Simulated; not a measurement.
Two structures of CH₃BBrFO, singlet, reached by relaxing down either side of one saddle point (PBE0-D4/def2-TZVP). Energies are electronic, without zero-point energy. Computed with an electronic-structure code (basis: def2-TZVPP and def2-QZVPP); correlated methods freeze the cores. Filled d shells of the heavier atoms are correlated. The def2 sets are not built for correlating such inner shells, so the correlated values are less sure here. Extrapolation: Hartree–Fock as exp(−7.88 √X), correlation as X^−2.97. First:

| atom | x (Å) | y (Å) | z (Å) |
| --- | --- | --- | --- |
| B1 | 0.5195 | -1.1131 | 0.2944 |
| Br2 | 1.8018 | -2.1233 | 1.3001 |
| O3 | 0.4648 | 0.2084 | 0.4560 |
| C4 | -0.4549 | 1.0308 | -0.2490 |
| H5 | -1.0883 | 0.4479 | -0.9193 |
| F6 | -0.2796 | -1.7665 | -0.5373 |
| H7 | 0.1124 | 1.7628 | -0.8246 |
| H8 | -1.0756 | 1.5530 | 0.4798 |

Second:

```xyz
8
angstrom
B -0.6881 -0.3309 0.3759
Br 2.4508 -0.9377 -1.0069
O -0.3977 0.3760 1.4562
C -0.7219 1.1549 0.1791
H 1.6744 -2.1200 -1.1477
F -0.8221 -1.5930 0.0532
H 0.1355 1.7099 -0.1892
H -1.6308 1.7407 0.2795
```

**Question.** Which bonds change from the first to the second?

**Answer.** CH₃BBrFO ([CH3][O][B]([F])[Br]) → CH₂BFO ([F][B]1[CH2][O]1) + HBr; bonds formed: B1–C4, Br2–H5; bonds broken: B1–Br2, C4–H5.

**Question.** Give the saddle point's structure and its height above each. (An estimate is asked for; the value comes from the calculation.)

**Answer.** Computed: 3.476 eV above the first and 0.878 eV above the second (CCSD(T) at an estimated basis limit (MP2 extrapolated from triple and quadruple zeta, plus CCSD(T) − MP2 in triple zeta)).
```xyz
8
angstrom
B -0.2297 -0.6464 0.4364
Br 1.9298 -1.2225 -0.5471
O -0.1954 0.3837 1.2968
C -0.3657 0.8452 -0.0860
H 0.6548 -0.2683 -0.8032
F -0.8429 -1.8065 0.4170
H 0.4227 1.5238 -0.4043
H -1.3735 1.1909 -0.3095
```

No T1 diagnostic of these runs exceeds 0.012.

Labels in which every atom is bracketed show which atoms are joined, not bond orders.

For scale, one of the runs: CCSD(T)/def2-TZVPP, 214 basis functions, launched by `dft run in.yaml --threads 4 --pin off --events-out ev --progress --plain --max-ram 9574MiB`. The run took 2 min on 4 CPU threads of an Intel Xeon (shared host), with 3.5 GiB of host memory at its peak.
